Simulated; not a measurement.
Reactions of `[AlH2][GeH3]`.

Computed with an electronic-structure code on PBE0-D4/def2-TZVP structures; ΔE is electronic, products minus reactants. CBS: MP2 limit from def2 TZ/QZ plus the TZ coupled-cluster correction, frozen cores. This one scheme is used for every species. DFT in def2-TZVPP. For Ge outer-core shells are correlated without core-valence functions, which leaves a few kJ/mol of doubt a bond. Scalar relativity is left out up to krypton. One conformer a species, not always the lowest. Close contacts that the SMILES don't draw, and that count in the energies: H···Al 1.99 Å in `[AlH2][CH]1[SiH2]B1[SiH3]`; H···Al 2.01 Å in `[AlH2][S][AlH][SiH3]`.

```json
{"reaction": "`[AlH2][GeH3]` + CH₃SH → `C[S][AlH2]` + GeH₄", "CCSD(T)/CBS(def2) (kcal/mol)": "-21.3"}
{"reaction": "`[AlH2][GeH3]` + `[SiH3]B[SiH3]` → `[AlH2][B]([SiH3])[SiH3]` + GeH₄", "CCSD(T)/CBS(def2) (kcal/mol)": "5.7"}
{"reaction": "`[AlH2][GeH3]` + `[SiH3]B1C[SiH2]1` → `[AlH2][CH]1[SiH2]B1[SiH3]` + GeH₄", "CCSD(T)/CBS(def2) (kcal/mol)": "-16.1"}
{"reaction": "`[AlH2][GeH3]` + `[SiH3][AlH][SH]` → `[AlH2][S][AlH][SiH3]` + GeH₄", "CCSD(T)/CBS(def2) (kcal/mol)": "-25.0"}
{"reaction": "`[AlH2][GeH3]` + `BO[SiH3]` → `BO[SiH2][GeH3]` + `[AlH3]`", "CCSD(T)/CBS(def2) (kcal/mol)": "?"}
{"reaction": "`[AlH2][GeH3]` + `S[SiH2]Cl` → `Cl[SiH2][S][GeH3]` + `[AlH3]`", "CCSD(T)/CBS(def2) (kcal/mol)": "-4.3"}
{"reaction": "`[AlH2][GeH3]` + `OC1=NC[SiH2]1` → `OC1=NC[SiH]1[AlH2]` + GeH₄", "CCSD(T)/CBS(def2) (kcal/mol)": "?"}
{"reaction": "`[AlH2][GeH3]` + `[SiH3]C=S` → `[SiH3][C](=S)[GeH3]` + `[AlH3]`", "CCSD(T)/CBS(def2) (kcal/mol)": "9.5"}
{"reaction": "`[AlH2][GeH3]` + `N[SiH](F)Cl` → `F[SiH](Cl)[NH][GeH3]` + `[AlH3]`", "CCSD(T)/CBS(def2) (kcal/mol)": "?"}
{"reaction": "`[AlH2][GeH3]` + `OC#C[SiH3]` → `[SiH3]C#C[O][GeH3]` + `[AlH3]`", "CCSD(T)/CBS(def2) (kcal/mol)": "-2.7"}
```

**Question.** Fill in the missing values. (Best estimate.)

**Answer.** The program gave: `[AlH2][GeH3]` + `BO[SiH3]` → `BO[SiH2][GeH3]` + `[AlH3]`: +4.2 kcal/mol; `[AlH2][GeH3]` + `OC1=NC[SiH2]1` → `OC1=NC[SiH]1[AlH2]` + GeH₄: +4.9 kcal/mol; `[AlH2][GeH3]` + `N[SiH](F)Cl` → `F[SiH](Cl)[NH][GeH3]` + `[AlH3]`: +4.5 kcal/mol.

Largest T1 diagnostic: 0.015, for `[SiH3]C=S`.

Wall-clock times of runs on species here (4 to 13 atoms): PBE0-D4/def2-TZVPP single point (23 runs), 0.35 to 13 s each on 2 to 4 threads; PBE0-D4/def2-TZVP relaxation (23 runs), 1.1 s to 2.3 min each on 2 to 4 threads; PBE0-D4/def2-TZVP vibrational analysis (16 runs), 6 s to 4.4 min each on 2 to 4 threads; CCSD(T)/def2-TZVPP single point (23 runs), 0.85 s to 10 min each on 2 to 4 threads, plus one NVIDIA H100 GPU for one of the runs. They ran on various AMD EPYC, Arm Neoverse and Intel Xeon processors (where recorded). Some hosts and some GPUs were shared with other jobs. The program was a development build.
